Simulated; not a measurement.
Reactions of CH7AlO2Si (`C[O][Al]([OH])[SiH3]`).

Isolated molecules relaxed with PBE0-D4/def2-TZVP; ΔE leaves out vibrations. CBS: MP2 limit from def2 TZ/QZ plus the TZ coupled-cluster correction, frozen cores. This one scheme is used for every species. Double bonds are as drawn, so ΔE can hold a change between cis and trans. DFT in def2-TZVPP. Elements past krypton have def2 core potentials. For Cd, Sb outer-core shells are correlated without core-valence functions, which leaves a few kJ/mol of doubt a bond. Each species was taken in one conformer, which may not be the lowest.

```json
{"reaction": "`C[O][Al]([OH])[SiH3]` + NH₃ → `[NH2][Al]([OH])[SiH3]` + CH₃OH", "PBE-D4 (kJ/mol)": "43", "PBE0-D4 (kJ/mol)": "43", "ωB97M-V (kJ/mol)": "46", "CCSD/CBS(def2) (kJ/mol)": "45", "CCSD(T)/CBS(def2) (kJ/mol)": "45"}
{"reaction": "`C[O][Al]([OH])[SiH3]` + H–F → `C[O][Al]([OH])[F]` + SiH₄", "PBE-D4 (kJ/mol)": "-147", "PBE0-D4 (kJ/mol)": "-153", "ωB97M-V (kJ/mol)": "-175", "CCSD/CBS(def2) (kJ/mol)": "-174", "CCSD(T)/CBS(def2) (kJ/mol)": "-170"}
{"reaction": "`C[O][Al]([OH])[SiH3]` + H₂ → `[OH][AlH][SiH3]` + CH₃OH", "PBE-D4 (kJ/mol)": "118", "PBE0-D4 (kJ/mol)": "116", "ωB97M-V (kJ/mol)": "122", "CCSD/CBS(def2) (kJ/mol)": "120", "CCSD(T)/CBS(def2) (kJ/mol)": "123"}
{"reaction": "`C[O][Al]([OH])[SiH3]` + `C=N` → `C=[N][Al]([OH])[SiH3]` + CH₃OH", "PBE-D4 (kJ/mol)": "58", "PBE0-D4 (kJ/mol)": "59", "ωB97M-V (kJ/mol)": "64", "CCSD/CBS(def2) (kJ/mol)": "65", "CCSD(T)/CBS(def2) (kJ/mol)": "65"}
{"reaction": "`C[O][Al]([OH])[SiH3]` + CH₄ → `C[O][Al]([CH3])[OH]` + SiH₄", "PBE-D4 (kJ/mol)": "23", "PBE0-D4 (kJ/mol)": "20", "ωB97M-V (kJ/mol)": "5", "CCSD/CBS(def2) (kJ/mol)": "10", "CCSD(T)/CBS(def2) (kJ/mol)": "11"}
{"reaction": "`C[O][Al]([OH])[SiH3]` + `[CH3][SbH][SiH3]` → `[CH3][Al]([OH])[SiH3]` + `C[O][SbH][SiH3]`", "PBE-D4 (kJ/mol)": "110", "PBE0-D4 (kJ/mol)": "120", "ωB97M-V (kJ/mol)": "121", "CCSD/CBS(def2) (kJ/mol)": "126", "CCSD(T)/CBS(def2) (kJ/mol)": "123"}
{"reaction": "`C[O][Al]([OH])[SiH3]` + `B[Si](O)(O)F` → `B[Si](O)(F)[SiH3]` + `C[O][Al]([OH])[OH]`", "PBE-D4 (kJ/mol)": "7", "PBE0-D4 (kJ/mol)": "10", "ωB97M-V (kJ/mol)": "10", "CCSD/CBS(def2) (kJ/mol)": "9", "CCSD(T)/CBS(def2) (kJ/mol)": "9"}
{"reaction": "`C[O][Al]([OH])[SiH3]` + `C/C=C/S` → `[SiH3]/C=C\\S` + `C[O][Al]([CH3])[OH]`", "PBE-D4 (kJ/mol)": "-18", "PBE0-D4 (kJ/mol)": "-19", "ωB97M-V (kJ/mol)": "-34", "CCSD/CBS(def2) (kJ/mol)": "-27", "CCSD(T)/CBS(def2) (kJ/mol)": "-28"}
{"reaction": "`C[O][Al]([OH])[SiH3]` + NH₃ → `C[O][Al]([NH2])[SiH3]` + H₂O", "PBE-D4 (kJ/mol)": "46", "PBE0-D4 (kJ/mol)": "46", "ωB97M-V (kJ/mol)": "49", "CCSD/CBS(def2) (kJ/mol)": "47", "CCSD(T)/CBS(def2) (kJ/mol)": "47"}
{"reaction": "`C[O][Al]([OH])[SiH3]` + `[SH][Cd][Cl]` → `C[S][Cd][Cl]` + `[OH][Al]([OH])[SiH3]`", "PBE-D4 (kJ/mol)": "-35", "PBE0-D4 (kJ/mol)": "-33", "ωB97M-V (kJ/mol)": "-31", "CCSD/CBS(def2) (kJ/mol)": "-33", "CCSD(T)/CBS(def2) (kJ/mol)": "-35"}
```

Largest T1 diagnostic: 0.014, for `C=[N][Al]([OH])[SiH3]`.

Wall-clock times of runs on species here (2 to 13 atoms): PBE-D4/def2-TZVPP single point (26 runs), 0.1 to 5 s each on 2 to 4 threads; PBE0-D4/def2-TZVPP single point (26 runs), 0.05 to 6.5 s each on 2 to 4 threads; B97M-V/def2-TZVPP single point (23 runs), 0.15 to 15 s each on 2 to 4 threads; PBE0-D4/def2-TZVP relaxation (26 runs), 0.15 s to 2.7 min each on 2 to 4 threads; CCSD(T)/def2-TZVPP single point (26 runs), 0.1 s to 4.5 min each on 2 to 4 threads, plus one NVIDIA H100 GPU for 2 of the runs; PBE0-D4/def2-TZVP vibrational analysis (23 runs), 0.15 s to 4 min each on 2 to 4 threads. They ran on various AMD EPYC, Arm Neoverse and Intel Xeon processors (where recorded). Some hosts and some GPUs were shared with other jobs. The program was a development build.
